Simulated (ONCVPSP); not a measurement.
PBE ONCV dataset for Sn, scalar-relativistic all-electron reference.

The input file (ONCVPSP 4.0.1):

```
# ATOM AND REFERENCE CONFIGURATION
# atsym  z   nc   nv     iexc    psfile
  Sn 50.00    8    3        4      upf
#
#   n    l    f
    1    0    2.00
    2    0    2.00
    2    1    6.00
    3    0    2.00
    3    1    6.00
    3    2   10.00
    4    0    2.00
    4    1    6.00
    4    2   10.00
    5    0    2.00
    5    1    0.50
#
# PSEUDOPOTENTIAL AND OPTIMIZATION
# lmax
    2
#
#   l,   rc,      ep,       ncon, nbas, qcut
    0    1.55    0.00    3    6    3.80
    1    1.55    0.00    4    8    5.30
    2    1.70    0.00    4    9    9.90
#
# LOCAL POTENTIAL
# lloc, lpopt,  rc(5),   dvloc0
    1    5    1.55    0.00
#
# VANDERBILT-KLEINMAN-BYLANDER PROJECTORs
# l, nproj, debl
    0    2    0.70
    1    0    0.80
    2    1    0.50
#
# MODEL CORE CHARGE
# icmod, fcfact, rcfact
    0    0.00    0.00
#
# LOG DERIVATIVE ANALYSIS
# epsh1, epsh2, depsh
   -3.00    5.00    0.02
#
# OUTPUT GRID
# rlmax, drl
    6.00    0.01
#
# TEST CONFIGURATIONS
# ncnf
    4
# nvcnf
#   n    l    f
    3
    4    2   10.00
    5    0    2.00
    5    1    2.00
#
    3
    4    2   10.00
    5    0    2.00
    5    1    1.00
#
    3
    4    2   10.00
    5    0    2.00
    5    1    0.00
#
    3
    4    2   10.00
    5    0    1.00
    5    1    0.00
#
```

Command:

```bash
oncvpsp.x < Sn.dat > Sn.out
```

The program printed (shortened: citation, most of the input echo, consistency checks and plot data are left out):

```
[... start of the log left out ...]
 for l=   0

    Fraction of norm inside rc  0.154754
    Optimizing pswf for qcut=   3.81 a_B^-1,  ecut=   7.25 Ha
    Residual kinetic energy error=  8.16D-03 Ha

    Energy error per electron        Cutoff
         Ha          eV             Ha
         0.01000     0.27211        4.95
         0.00100     0.02721       39.73
         0.00010     0.00272       49.64
         0.00001     0.00027      104.50

Calculating optimized projector #   2

 for l=   0

    Fraction of norm inside rc  0.079061
    Optimizing pswf for qcut=   3.81 a_B^-1,  ecut=   7.25 Ha
    Residual kinetic energy error=  1.46D-03 Ha

    Energy error per electron        Cutoff
         Ha          eV             Ha
         0.01000     0.27211        5.00
         0.00100     0.02721       19.24
         0.00010     0.00272       66.31
         0.00001     0.00027       82.62

Calculating optimized projector #   1

 for l=   1

    Fraction of norm inside rc  0.070935
    Optimizing pswf for qcut=   5.29 a_B^-1,  ecut=  14.00 Ha

optimize: ERROR ps0norm > uunorm, code will stop
```

The run stopped because the continuity conditions at rc already need more norm inside rc than the all-electron wave has, so norm conservation cannot be met.

The run took about 0.68 s on one core of a shared server CPU.
